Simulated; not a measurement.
```yaml
crystal:
  periodic: [false, false, false]
  atoms:
    - {symbol: C, position_ang: [0.287086, 1.300757, 2.839930]}
    - {symbol: N, position_ang: [0.105535, 1.882942, 1.528590]}
    - {symbol: C, position_ang: [1.197129, 2.738254, 1.129048]}
    - {symbol: Hf, position_ang: [-1.548483, 1.389499, 0.525385]}
    - {symbol: Cl, position_ang: [-1.619266, 2.462426, -1.574788]}
    - {symbol: Cl, position_ang: [-3.432523, 1.651831, 1.927999]}
    - {symbol: C, position_ang: [-1.309558, -0.767471, 0.226254]}
    - {symbol: Si, position_ang: [-0.121343, -1.364371, -1.097753]}
    - {symbol: C, position_ang: [-0.944563, -1.256271, -2.777030]}
    - {symbol: C, position_ang: [0.372038, -3.144851, -0.764549]}
    - {symbol: C, position_ang: [1.433498, -0.308712, -1.093103]}
    - {symbol: H, position_ang: [1.182754, 0.666110, 2.875941]}
    - {symbol: H, position_ang: [-0.569858, 0.676487, 3.117784]}
    - {symbol: H, position_ang: [0.384541, 2.074533, 3.612386]}
    - {symbol: H, position_ang: [1.326155, 3.571585, 1.832272]}
    - {symbol: H, position_ang: [1.017414, 3.159953, 0.138021]}
    - {symbol: H, position_ang: [2.143398, 2.182513, 1.090834]}
    - {symbol: H, position_ang: [-2.300933, -1.202830, 0.032523]}
    - {symbol: H, position_ang: [-0.970370, -1.175836, 1.190332]}
    - {symbol: H, position_ang: [-1.242046, -0.231476, -3.012540]}
    - {symbol: H, position_ang: [-1.838918, -1.884286, -2.815884]}
    - {symbol: H, position_ang: [-0.265619, -1.596862, -3.563665]}
    - {symbol: H, position_ang: [1.053036, -3.517374, -1.535171]}
    - {symbol: H, position_ang: [0.876146, -3.239514, 0.201252]}
    - {symbol: H, position_ang: [-0.504871, -3.797514, -0.747363]}
    - {symbol: H, position_ang: [1.223339, 0.722974, -1.390307]}
    - {symbol: H, position_ang: [1.894115, -0.286259, -0.101504]}
    - {symbol: H, position_ang: [2.172146, -0.706237, -1.794895]}
basis:
  gaussian: {orbitals: x2c-TZVPPall, fitting: {mean_field: cc-pVTZ-jkfit}}
hamiltonian: {xc: {name: SPW92}}
scf: {lower_state_search: light}
```

```sh
$ dft run in.yaml --threads 11 --pin off --events-out ev --progress --plain --max-ram 174080MiB --backend cuda --devices 0, --max-vram 75GiB
```

Q: How does the program answer? (Estimate.)

A: The calculation gave: The input was rejected before any iteration.
```
Functional definition: SPW92
Error: <dir> the basis set cc-pVTZ-JKFIT has no functions for Hf
```
